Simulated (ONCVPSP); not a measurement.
**Transferability test, ONCV potential for astatine**

```json
{
 "Element": "astatine (At)",
 "Generator": "ONCVPSP 4.0.1",
 "Type": "optimised norm-conserving Vanderbilt (ONCV)",
 "Functional": "PBE",
 "Relativity": "fully relativistic",
 "Frozen core": "[Kr] 4d10 4f14 5s2",
 "Valence charge": "23",
 "Reference configuration": "5p6 5d10 6s2 6p3 (charge +2)",
 "Partial waves": "6s: rc 1.50 bohr, ncon 4, nbas 8, qcut 3.6 1/bohr, 2 projectors, debl 1.5 Ha; 5p+6p: rc 1.70 bohr, ncon 4, nbas 7, qcut 6.9 1/bohr, 2 projectors; 5d: rc 1.80 bohr, ncon 4, nbas 9, qcut 8.4 1/bohr, 1 projector",
 "Local potential": "polynomial inside 1.45 bohr (lpopt 4, dvloc0 0 Ha)",
 "Core correction": "none"
}
```

Open shells are filled in proportion to 2j + 1.

Energies are relative to the spin-unpolarised reference configuration 5p6 5d10 6s2 6p3; without spin polarisation the order of configurations can differ from experiment.

```
valence configuration  charge  ΔE all-electron (eV)  error AE − PS (meV)
     5p6 5d10 6s2 6p5       0               -29.633                 -2.1
     5p6 5d10 6s2 6p4      +1               -18.935                 -0.8
     5p6 5d10 6s2 6p2      +3                27.894                 -1.2
      5p6 5d9 6s2 6p6       0                 4.612                  +21
```

Levels in the configuration 5p6 5d10 6s2 6p4:

```json
{"level": "5p j=3/2", "all-electron (eV)": "-117.710", "pseudo (eV)": "-117.680"}
{"level": "5p j=1/2", "all-electron (eV)": "-147.523", "pseudo (eV)": "-147.489"}
{"level": "5d j=5/2", "all-electron (eV)": "-46.765", "pseudo (eV)": "-46.759"}
{"level": "5d j=3/2", "all-electron (eV)": "-50.687", "pseudo (eV)": "-50.679"}
{"level": "6s j=1/2", "all-electron (eV)": "-27.727", "pseudo (eV)": "-27.734"}
{"level": "6p j=3/2", "all-electron (eV)": "-13.560", "pseudo (eV)": "-13.559"}
{"level": "6p j=1/2", "all-electron (eV)": "-16.919", "pseudo (eV)": "-16.918"}
```

Note: ghosts flagged at negative energy: s at -206586.3 eV, s at -5.9 eV; GHOST(+) flagged for s at 542.4 eV. A true bound ghost makes a file unfit for plane-wave use.

Cost: the ONCVPSP run behind this needed 5.5 s on one thread (processor not recorded).
